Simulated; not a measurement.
All-electron atom: Yb3+ in [Xe] 4f13.

Method: scalar-relativistic Kohn-Sham, PBEsol, spin-polarised, spherical densities, point nucleus; open shells are filled with parallel spins first (spin-orbit coupling, left out, can overturn this in heavy ions); computed with a radial shooting solver on a logarithmic mesh with Libxc functionals.

Energy parts (hartree):
part                       energy
total                 -14053.7790
kinetic                15316.6378
electron-nucleus      -34520.0614
Hartree                 5437.0113
exchange-correlation    -287.3667

Orbitals (lengths in bohr, moments of r in powers of bohr; r(90%) holds 90 % of the orbital's charge):
orbital  occ.  eigenvalue (hartree)  r(90%)   <1/r>
1s up       1             -2251.099  0.0357   80.64
1s down     1             -2251.099  0.0357   80.64
2s up       1             -382.4371   0.129   18.80
2s down     1             -382.4364   0.129   18.80
2p up       3             -337.2184   0.121   17.26
2p down     3             -337.2180   0.121   17.26
3s up       1             -87.18346   0.318   6.943
3s down     1             -87.16582   0.318   6.944
3p up       3             -73.55584   0.324   6.463
3p down     3             -73.53820   0.323   6.464
3d up       5             -56.96138   0.305   6.121
3d down     5             -56.94784   0.305   6.122
4s up       1             -18.16377   0.701   2.938
4s down     1             -18.12891   0.701   2.938
4p up       3             -13.68646   0.753   2.681
4p down     3             -13.65230   0.754   2.681
4d up       5              -7.79571   0.840   2.372
4d down     5              -7.76231   0.840   2.371
4f up       7              -1.33921    1.25   1.795
4f down     6              -1.30925    1.26   1.789
5s up       1              -3.16192    1.71   1.120
5s down     1              -3.14655    1.71   1.118
5p up       3              -2.10575    2.03  0.9394
5p down     3              -2.09476    2.03  0.9365
5d up       0              -0.92133    3.10  0.6252
5d down     0              -0.91693    3.11  0.6223
6s up       0              -0.88429    4.10  0.4419
6s down     0              -0.88226    4.11  0.4410

The highest occupied level is 4f down at -35.627 eV. The density falls to 0.001 e/bohr^3 at r = 3.07 bohr. For comparison, the ionisation energy in NIST's Atomic Spectra Database is 43.61 eV (semi-empirical). In exact Kohn-Sham theory the highest level is minus the ionisation energy, but local and semilocal functionals leave it too shallow, through self-interaction and a potential that decays too fast; potentials with the right tail come closer.

Cost: the calculation behind this needed 0.32 s of wall time on one thread (processor not recorded).
